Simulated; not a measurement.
Results of a calculation; reference values are marked as such.
Problem. The americium ion Am+, configuration [Rn] 5f6 7s1 7p1 (not the ground configuration). Code: a radial shooting solver on a logarithmic mesh with Libxc functionals. Model: Dirac Kohn-Sham, PBE, spin-unpolarised, spherical densities, point nucleus; open shells fill j = l - 1/2 first. Some entries of the table are withheld. Estimate them.

| orbital | occ. | eigenvalue (Ry) | <r^2> (bohr^2) | <1/r> (bohr^-1) |
|---|---|---|---|---|
| 1s1/2 | 2 | -9212.960 | 0.0002382 | 130.7 |
| 2s1/2 | 2 | -1742.363 | 0.003492 | 33.25 |
| 2p1/2 | 2 | -1681.172 | 0.002391 | 33.10 |
| 2p3/2 | 4 | -1350.502 | 0.003553 | 23.65 |
| 3s1/2 | 2 | -444.9325 | 0.02262 | 12.04 |
| 3p1/2 | 2 | -417.2458 | 0.02027 | 11.92 |
| 3p3/2 | 4 | -340.4012 | 0.02636 | 9.416 |
| 3d3/2 | 4 | -297.3830 | 0.01969 | (1) |
| 3d5/2 | 6 | -282.0961 | 0.02130 | (2) |
| 4s1/2 | 2 | -116.0961 | 0.1042 | 5.160 |
| 4p1/2 | 2 | (3) | (4) | 5.042 |
| 4p3/2 | 4 | (5) | (6) | 4.183 |
| 4d3/2 | 4 | -63.41082 | (7) | 4.006 |
| 4d5/2 | 6 | -59.71075 | (8) | 3.836 |
| 4f5/2 | 6 | (9) | 0.1282 | 3.581 |
| 4f7/2 | 8 | (10) | 0.1322 | 3.517 |
| 5s1/2 | 2 | (11) | 0.4389 | 2.311 |
| 5p1/2 | 2 | -21.76909 | 0.4736 | 2.196 |
| 5p3/2 | 4 | -16.76386 | 0.5964 | 1.874 |
| 5d3/2 | 4 | -9.49828 | 0.7418 | 1.654 |
| 5d5/2 | 6 | -8.75248 | 0.7936 | 1.588 |
| 6s1/2 | 2 | -4.57297 | 2.113 | 0.9739 |
| 6p1/2 | 2 | -3.10534 | 2.633 | 0.8643 |
| 6p3/2 | 4 | -2.28365 | 3.528 | 0.7288 |
| 5f5/2 | 6 | -1.09097 | 1.929 | 1.065 |
| 5f7/2 | 0 | -0.99943 | 2.057 | 1.035 |
| 7s1/2 | 1 | -0.80264 | 13.75 | 0.3588 |
| 7p1/2 | 1 | -0.53056 | 20.27 | 0.2927 |
| 7p3/2 | 0 | -0.44318 | 26.05 | 0.2566 |

Solution. 
(1) 3d3/2 <1/r> (bohr^-1): 9.320
(2) 3d5/2 <1/r> (bohr^-1): 8.834
(3) 4p1/2 eigenvalue (Ry): -103.5276
(4) 4p1/2 <r^2> (bohr^2): 0.1036
(5) 4p3/2 eigenvalue (Ry): -83.16769
(6) 4p3/2 <r^2> (bohr^2): 0.1304
(7) 4d3/2 <r^2> (bohr^2): 0.1287
(8) 4d5/2 <r^2> (bohr^2): 0.1370
(9) 4f5/2 eigenvalue (Ry): -33.70892
(10) 4f7/2 eigenvalue (Ry): -32.71815
(11) 5s1/2 eigenvalue (Ry): -26.75873

The run behind this took 0.33 s on one thread (processor not recorded).
